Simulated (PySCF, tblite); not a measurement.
Isomers of C5H7ClO. Computed values, GFN2-xTB/tblite, gas phase, harmonic and unscaled. The method is semi-empirical: single wavenumbers can be off by several per cent or more. One conformer each.

Electronic energies: PBE0/pcSseg-1 single points on the GFN2-xTB geometries (PySCF, gas phase).

| SMILES | electronic energy, lowest = 0 (kcal/mol) |
| --- | --- |
| C[C@@H]1C[C@@H]1C(=O)Cl | 0.6 |
| C=CCOC(=C)Cl | 37.7 |
| C=CCCC(=O)Cl | 2.9 |
| CC/C=C\C(=O)Cl | 0.0 |
| ClCC1=CCOC1 | 15.4 |
| CC1(C(=O)Cl)CC1 | 0.4 |

Problem. How do GFN2-xTB zero-point energies change the relative energies?

Solution. 
```tsv
SMILES	ZPE (kcal/mol)	of it from modes above 1550 cm⁻¹	electronic (kcal/mol)	with ZPE, lowest = 0 (kcal/mol)	lowest mode (cm⁻¹)	rings
CC/C=C\C(=O)Cl	67.1	35.2	0.0	0.0	24	0
CC1(C(=O)Cl)CC1	67.9	33.4	0.4	1.1	63	1
C[C@@H]1C[C@@H]1C(=O)Cl	68.0	33.3	0.6	1.5	53	1
C=CCCC(=O)Cl	66.8	35.4	2.9	2.6	41	0
ClCC1=CCOC1	67.7	31.9	15.4	15.9	51	1
C=CCOC(=C)Cl	65.8	35.5	37.7	36.4	29	0
```

The zero-point energies span 2.2 kcal/mol, from `C=CCOC(=C)Cl` to `C[C@@H]1C[C@@H]1C(=O)Cl`. The order is unchanged.

Problem. And how do the electronic energies of GFN2-xTB itself compare?

Solution. `CC/C=C\C(=O)Cl` 5.5; `CC1(C(=O)Cl)CC1` 0.0; `C[C@@H]1C[C@@H]1C(=O)Cl` 0.1; `C=CCCC(=O)Cl` 10.9; `ClCC1=CCOC1` 7.0; `C=CCOC(=C)Cl` 30.0 kcal/mol, lowest = 0. Against the energies above, taken from the same isomer `CC/C=C\C(=O)Cl`, the largest difference is 13.9 kcal/mol.

Problem. What do entropy and thermal enthalpy add at 298.15 K and 1 bar (rigid rotor, harmonic oscillator, one conformer each)?

Solution. 
```tsv
SMILES	point group	symmetry number	S (cal/(mol K))	H − H(0) (kcal/mol)	ZPE + H − H(0) − TS (kcal/mol)
CC1(C(=O)Cl)CC1	Cs	1	85.8	5.33	47.6
C[C@@H]1C[C@@H]1C(=O)Cl	C1	1	86.2	5.29	47.6
C=CCCC(=O)Cl	C1	1	92.3	5.76	45.1
ClCC1=CCOC1	C1	1	86.1	5.07	47.0
C=CCOC(=C)Cl	C1	1	93.4	5.86	43.8
```

Not tabulated: `CC/C=C\C(=O)Cl` (lowest mode only 24 cm⁻¹).

Wall times with 14 atoms in the input, where recorded: PBE0/pcSseg-1 NMR shielding in PySCF (6 runs), 9.6 to 76 s each. They ran on one thread of various AMD EPYC, Arm Neoverse and Intel Xeon processors (where recorded). Some hosts were shared, so the times are rough.
